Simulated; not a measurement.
Species: Pd+. Configuration: [Kr] 4d8.5 4f0.5 (fractional occupations, a model configuration).

Calculated with a radial shooting solver on a logarithmic mesh with Libxc functionals: Dirac Kohn-Sham, Wu-Cohen GGA, spin-unpolarised, spherical densities, finite nucleus; open shells fill j = l - 1/2 first; Fermi nuclear charge, rms radius 4.5318 fm.

Energy parts (hartree):
part                        energy
total                  -5045.55245
kinetic                 5269.88409
electron-nucleus      -12204.96649
Hartree                 2032.53796
exchange-correlation    -143.00800

Orbitals (lengths in bohr, moments of r in powers of bohr; r(90%) holds 90 % of the orbital's charge):
1s1/2: occ. 2; eigenvalue (hartree) -888.0328; r(90%) 0.0571; <r^4> 4.886e-06; <1/r> 48.23; <r> 0.03186; small-component weight 2.83e-02
2s1/2: occ. 2; eigenvalue (hartree) -130.1441; r(90%) 0.214; <r^4> 0.0008742; <1/r> 11.09; <r> 0.1380; small-component weight 5.91e-03
2p1/2: occ. 2; eigenvalue (hartree) -120.7908; r(90%) 0.192; <r^4> 0.0005711; <1/r> 11.07; <r> 0.1171; small-component weight 5.92e-03
2p3/2: occ. 4; eigenvalue (hartree) -114.9322; r(90%) 0.199; <r^4> 0.0006544; <1/r> 10.43; <r> 0.1221; small-component weight 5.69e-03
3s1/2: occ. 2; eigenvalue (hartree) -23.95834; r(90%) 0.559; <r^4> 0.04171; <1/r> 3.861; <r> 0.3793; small-component weight 1.65e-03
3p1/2: occ. 2; eigenvalue (hartree) -20.26352; r(90%) 0.560; <r^4> 0.04162; <1/r> 3.766; <r> 0.3713; small-component weight 1.59e-03
3p3/2: occ. 4; eigenvalue (hartree) -19.24252; r(90%) 0.576; <r^4> 0.04643; <1/r> 3.611; <r> 0.3822; small-component weight 1.53e-03
3d3/2: occ. 4; eigenvalue (hartree) -12.68907; r(90%) 0.564; <r^4> 0.04309; <1/r> 3.443; <r> 0.3557; small-component weight 1.41e-03
3d5/2: occ. 6; eigenvalue (hartree) -12.48550; r(90%) 0.569; <r^4> 0.04461; <1/r> 3.403; <r> 0.3592; small-component weight 1.40e-03
4s1/2: occ. 2; eigenvalue (hartree) -3.74010; r(90%) 1.37; <r^4> 1.541; <1/r> 1.467; <r> 0.9439; small-component weight 4.11e-04
4p1/2: occ. 2; eigenvalue (hartree) -2.59550; r(90%) 1.50; <r^4> 2.219; <1/r> 1.344; <r> 1.016; small-component weight 3.55e-04
4p3/2: occ. 4; eigenvalue (hartree) -2.43009; r(90%) 1.55; <r^4> 2.511; <1/r> 1.295; <r> 1.047; small-component weight 3.37e-04
4d3/2: occ. 4; eigenvalue (hartree) -0.72062; r(90%) 2.23; <r^4> 11.23; <1/r> 0.9607; <r> 1.403; small-component weight 1.98e-04
4d5/2: occ. 4.5; eigenvalue (hartree) -0.70208; r(90%) 2.27; <r^4> 11.89; <1/r> 0.9474; <r> 1.422; small-component weight 1.94e-04
4f5/2: occ. 0.5; eigenvalue (hartree) -0.07379; r(90%) 15.0; <r^4> 21500; <1/r> 0.1053; <r> 10.61; small-component weight 2.38e-06

The highest occupied level is 4f5/2 at -2.008 eV. The density falls to 0.001 e/bohr^3 at r = 3.51 bohr. Summed over all electrons, <r^2> = 94.81 bohr^2, which gives a Langevin (diamagnetic) susceptibility term of -75.1 x 10^-6 cm^3/mol. The electron density at the nucleus is 1.327e+05 e/bohr^3.

Empty levels of this run are not shown, since the potential may be unsettled where no density lies.

Run time: the run behind this took 0.19 s (wall time) on one thread (processor not recorded).
